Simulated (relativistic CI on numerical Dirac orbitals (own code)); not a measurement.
What each ingredient does to the levels of Fm32+

Base calculation: Dirac-Coulomb-Breit CI, KLI orbitals optimised for each configuration, model QED (radiative potential, 1s self-energy scaled to tabulated hydrogen-like ionisation energies), unscaled Slater integrals.

CI space (outside the closed core [Kr] 4d10): 4f14.5s2.5p6, 4f14.5s2.5p5.5d, 4f14.5s.5p6.5d, 4f14.5s2.5p5.5f, 4f14.5s2.5p5.5g, 4f14.5s.5p6.5f, 4f14.5s2.5p5.6s, 4f14.5s.5p6.5g, 4f14.5s2.5p5.6p, 4f13.5s2.5p6.5d, 4f14.5s.5p6.6s, 4f14.5s2.5p5.6d, 4f14.5s.5p6.6p, 4f14.5s2.5p5.6f, 4f14.5p6.5d.5f, 4f14.5s2.5p5.7s, 4f14.5p6.5d2, 4f14.5p5.5d3, 4f14.5p5.5d2.5f, 4f14.5p5.5d2.5g, 4f14.5p5.5d2.6s, 4f14.5p6.5f2, 4f14.5p5.5d.5f2, 4f14.5p5.5f3, 4f14.5p5.5f2.5g, 4f14.5p5.5f2.6s, 4f14.5p6.5g2, 4f14.5p5.5d.5g2, 4f14.5p5.5f.5g2, 4f14.5p5.5g3, 4f14.5p5.5g2.6s. Double excitations out of closed p, d and f shells are left out; levels of such configurations are missing from the list, as are those of other unlisted configurations, and high levels can miss mixing partners. These lack a partner that the ground configuration has and come out too high: 4f14.5s2.5p5.6p, 4f13.5s2.5p6.5d, 4f14.5s2.5p5.6d, 4f14.5s2.5p5.6f, 4f14.5s2.5p5.7s.

Variants: (1) configuration mixing switched off. Shifts of the energy above 4f14.5s2.5p6 1S_0, in cm⁻¹, for the lowest level and the first level of each name with at least 55 % of one term (blank where a level changes its place among those of its configuration and J or its character, or is not in the variant):

```tsv
Level	Base	Δ(1)
4f14.5s2.5p6 1S_0	0	0
4f14.5s2.5p5.5d 3P°_0	983190	-965
4f14.5s2.5p5.5d 3P°_1	1013367	-945
4f14.5s2.5p5.5d 3F°_3	1028242	+582
4f14.5s2.5p5.5d 3F°_4	1170440	+1485
4f14.5s2.5p5.5d 3D°_3	1217114	-769
4f14.5s2.5p5.5d 3F°_2	1964520	+1948
4f14.5s2.5p5.5f 3D_1	2452172	+29294
4f14.5s2.5p5.5f 3D_2	2486210	+19590
4f14.5s2.5p5.5f 3G_4	2510343	+367
4f14.5s2.5p5.5f 3F_3	2523844	+2159
4f14.5s2.5p5.5f 3G_5	2535494	+697
4f14.5s2.5p5.5f 1F_3	2546695	+7673
4f14.5s2.5p5.5f 3F_4	2574554	-469
```

At this charge energies of transitions that change n are usually good to better than 1 %, and those within a shell (Δn = 0) to a few per cent.

Ionisation energy from the two ground configurations alone: base 1108.27 eV. The NIST ASD value (theoretical) is 1110 eV.

LS names give the leading component of a level, which can be under half, so a name can repeat, a term be missing and a line seem to break the LS rules.

Of two timed runs behind this, the shorter took 5.9 s of wall time and the longer 6.1 s, on one thread of Intel Xeon Platinum 8559C (Emerald Rapids). The hosts were shared with other jobs, which can slow a run.
